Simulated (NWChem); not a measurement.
GaH5O3; SMILES of its parts O.[OH][GaH][OH]

```xyz
9

Ga     0.3619     0.0008    -0.2775
H      0.8348     0.0018    -1.7646
O      0.3347    -1.4844     0.7666
H      0.8133    -2.2496     0.4382
O      0.3286     1.4858     0.7667
H      0.8040     2.2530     0.4384
O     -1.7328    -0.0036     0.0113
H     -1.6940     0.7714     0.6020
H     -1.6907    -0.7785     0.6020
```
Atoms are numbered in this order, from 1.

Level: PBE0/def2-SVP (NWChem), optimised geometry, unscaled harmonic frequencies. 

List the harmonic frequencies with IR intensities, and the thermochemistry.


```tsv
frequency (cm⁻¹)	IR intensity (km/mol)
51	0.2
170	106.7
171	0.8
201	39.1
232	25.4
335	59.5
438	39.6
534	67.6
596	226.0
661	37.0
679	37.5
714	464.0
722	91.7
779	2.4
795	184.8
1627	64.3
2008	152.1
3692	61.4
3773	200.5
3944	96.3
3944	17.8
```

```yaml
zero_point_energy: 37.2 kcal/mol
thermal correction to the enthalpy at 298.15 K (with zero-point energy): 42.6 kcal/mol
heat capacity Cv: 25.3 cal/(mol K)
entropy at 298.15 K and 1 atm (symmetry number 1): 84.5 cal/(mol K)
dipole_moment: 0.89 D
```

Rigid rotor and harmonic oscillator; modes under 100 cm⁻¹ make the entropy uncertain.
